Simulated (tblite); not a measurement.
Species: C9H18Ge.
Structure used (GFN2-xTB), in Å, numbered top down from 1:
```xyz
28
C9H18Ge angstrom
C     -2.9097    1.8329    0.6128
C     -1.8730    0.9184    0.0394
C     -0.5809    1.2163   -0.0200
C      0.4106    0.2651   -0.6256
C      1.7578    0.2036    0.0977
C      2.6502   -0.8385   -0.5701
C      2.4745    1.5540    0.0940
Ge    -0.6578   -1.4389   -0.6530
C     -0.4007   -2.6152    0.9234
C     -2.3482   -0.4035   -0.4972
H     -3.4029    1.3589    1.4619
H     -3.6746    2.0526   -0.1322
H     -2.4673    2.7691    0.9453
H     -0.2221    2.1680    0.3448
H      0.6023    0.5810   -1.6583
H      1.5812   -0.0962    1.1374
H      2.8534   -0.5512   -1.5999
H      2.1624   -1.8130   -0.5803
H      3.5984   -0.9316   -0.0446
H      1.9254    2.3008    0.6608
H      3.4619    1.4552    0.5407
H      2.5928    1.9137   -0.9266
H     -0.5479   -2.2625   -1.9310
H     -0.4731   -2.0218    1.8306
H      0.5644   -3.1114    0.9122
H     -1.1734   -3.3777    0.9532
H     -3.0951   -0.8433    0.1649
H     -2.8296   -0.2576   -1.4660
```

Calculated harmonic vibrations of the isolated species, GFN2-xTB (tblite), most abundant isotopes, no scaling. Against measured fundamentals such values can be off by several per cent, at times by over 20. Modes of hydrogen on germanium can be 10 to 20 % off. One conformer, not necessarily the lowest.

Harmonic wavenumbers (cm⁻¹): 35.0, 59.4, 95.7, 112.9, 123.2, 136.2, 162.2, 179.4, 199.6, 221.0, 265.2, 300.8, 333.9, 361.8, 376.8, 423.9, 457.0, 553.8, 558.1, 566.1, 585.7, 657.7, 697.3, 735.0, 779.7, 808.7, 817.7, 885.6, 902.0, 944.8, 971.7, 983.3, 1003.1, 1010.0, 1076.1, 1089.6, 1110.6, 1140.7, 1141.0, 1169.8, 1179.0, 1222.8, 1249.0, 1306.7, 1314.7, 1317.1, 1340.3, 1404.4, 1406.2, 1419.8, 1449.0, 1459.2, 1463.7, 1483.1, 1488.8, 1489.1, 1495.5, 1503.0, 1513.0, 1721.8, 1842.2, 2875.1, 2914.1, 2940.7, 2968.2, 2989.1, 3000.3, 3005.2, 3020.2, 3020.4, 3023.3, 3024.3, 3024.9, 3029.8, 3032.4, 3034.4, 3045.0, 3066.2.

A = 1134, B = 849.2, C = 552.3 MHz; mass 200.062 u (most abundant isotopes); point group C1, symmetry number 1.

**Question.** Zero-point energy?

**Answer.** Half the sum of the wavenumbers: 52557 cm⁻¹ = 150.27 kcal/mol.

**Question.** What is S at 273.15 K and 1 bar for an ideal gas of classical rigid rotors and harmonic oscillators?

**Answer.** Translation 41.38, rotation 30.52, vibration 41.01: S = 112.9 cal/(mol K).

**Question.** And Cp and H(273.15 K) − H(0)?

**Answer.** Cp = 49.95 cal/(mol K), of which vibrations give 42.00 (their classical limit is 78 R = 155.0); H(273.15 K) − H(0) = 8.10 kcal/mol without the zero-point energy, 5.93 from vibrations.

**Question.** Blend soft modes into free rotors: weight 1/[1 + (100 cm⁻¹/ν̃)⁴] for the oscillator and the rest for a rotor with moment μB/(μ + B), μ = h/(8π²ν), B = 10⁻⁴⁴ kg m². What vibrational entropy results?

**Answer.** 38.02 cal/(mol K) in place of 41.01, which changes −T·S at 273.15 K by +0.82 kcal/mol.

**Question.** How do the functions run with temperature in this model?

**Answer.** 
```csv
T (K),S (cal/(mol K)),Cp (cal/(mol K)),H − H(0) (kcal/mol),G − H(0) (kcal/mol),ln q(vib)
100,77.1,25.1,1.59,-6.13,2.67
200,99.1,39.5,4.83,-14.98,6.76
300,117.8,53.9,9.49,-25.84,10.78
500,151.8,80.4,23.03,-52.85,18.59
800,195.9,107.4,51.55,-105.21,29.70
1000,221.3,119.5,74.30,-146.98,36.59
```

q(vib) and H(0) count from the zero-point level.

Hindered rotation and anharmonicity are outside this model. Other conformers, if any are populated, would add a mixing term that is left out. The structure is chiral; the term R ln 2 for an equal mix with its mirror image is left out.

Cost: the GFN2-xTB harmonic vibrations run behind this (28 atoms in its input) took 4.2 s of wall time on one thread of AMD EPYC, with a peak memory of 0.18 GiB. The host was shared, so the time is rough.
